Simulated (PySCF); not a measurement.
The vertical singlet excitations below were computed for one of the candidates. Level of theory: TDDFT CAM-B3LYP/def2-SVPD, vertical, gas phase, core orbitals frozen in the response (PySCF 2.14.0, density-fitted response routines). Geometries: PBE0-D3(BJ)/def2-SVP, one conformer each.

| state | λ (nm) | f |
| --- | --- | --- |
| S1 | 238.6 | 0.040 |
| S2 | 213.6 | 0.121 |
| S3 | 210.8 | 0.235 |
| S4 | 206.6 | 0.021 |
| S5 | 188.6 | 0.030 |
| S6 | 183.3 | 0.028 |
| S7 | 180.6 | 0.0021 |
| S8 | 175.3 | 0.0024 |
| S9 | 161.5 | 0.075 |
| S10 | 158.5 | 0.022 |

Triplets computed (Tamm–Dancoff): 3.85, 5.12, 5.77, 5.90 eV.

Question: Which candidate is it? All have the formula C6H11N.
A. `C=CN1CCCC1`
B. `N=C1CCCCC1`
C. `C1CC(N2CC2)C1`

Answer: A. Its S1, at 5.20 eV, is the lowest among the candidates; the nearest of the others has S1 at 5.45 eV. S1 is HOMO→LUMO (81%), HOMO→LUMO+3 (11%). Löwdin shares by element: HOMO carbon 48% or more, nitrogen 32% (atoms not listed hold the other 20%); LUMO carbon 43% or more (atoms not listed hold the other 57%). At the same level the other candidates give, for their lowest levels:
- `C1CC(N2CC2)C1`: 180 nm (f 0.042); 173 nm (f 0.001); 169 nm (f 0.039); 164 nm (f 0.027); 155 nm (f 0.031); T1 6.65 eV; HOMO -8.15, LUMO 1.53 eV
- `N=C1CCCCC1`: 227 nm (f 0.002); 172 nm (f 0.031); 159 nm (f 0.244); 156 nm (f 0.021); 153 nm (f 0.004); T1 4.69 eV; HOMO -8.70, LUMO 0.93 eV

Time and hardware: 3 timed runs behind this (TDDFT CAM-B3LYP/def2-SVPD; inputs of 18 atoms) took 75 s to 2.7 min of wall time each, on one thread (processor not recorded).
